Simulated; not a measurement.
Species: HgBr2, charge 1, doublet. HgBr2+ (parent SMILES [Br][Hg][Br], doublet).
B3LYP-D3(BJ)/def2-TZVP minimum from the program:
```xyz
3

Hg     0.0000     0.0000     0.0000
Br     0.0000     0.0000    -2.4237
Br     0.0000     0.0000     2.4237
```
Charge +1, spin multiplicity 2.

Total energies in def2-SVP, 25 correlated electrons, 32 frozen orbitals. Radicals and triplets start from unrestricted determinants; spin-orbit coupling is neglected. Correlated methods leave the cores frozen (noble-gas shells, and filled d and f shells in the p block). Past Kr the def2 sets carry scalar-relativistic core potentials. Spin-orbit terms, left out, reach several kcal/mol for Br and I, and more for heavier atoms. The spin of Br2Hg+ (parent SMILES [Br][Hg][Br], doublet) was assumed, and all rows start from the lowest Hartree-Fock solution found. That determinant is a poor reference here: the largest single-excitation amplitude is 0.22 in CCSD and 0.69 in CCSDT. Another Hartree-Fock solution, higher in energy and a saddle, gives a lower CCSD(T) energy, -5296.9663 Eh. The differences below therefore reflect the choice of determinant as well as the missing excitations.

| method | program | energy (Eh) | minus CCSDT(Q) (mEh) |
|---|---|---|---|
| HF | unnamed code | -5296.44206 | 529.29 |
| MP2 | unnamed code | -5296.93982 | 31.53 |
| CCSD | unnamed code | -5296.95051 | 20.84 |
| CCSD(T) | unnamed code | -5296.96331 | 8.04 |
| CCSDT(Q) | unnamed code | -5296.97135 | 0.00 |

Rough core times of the program's runs on a shared machine: CCSD(T) 5 min, CCSDT(Q) 40 min.
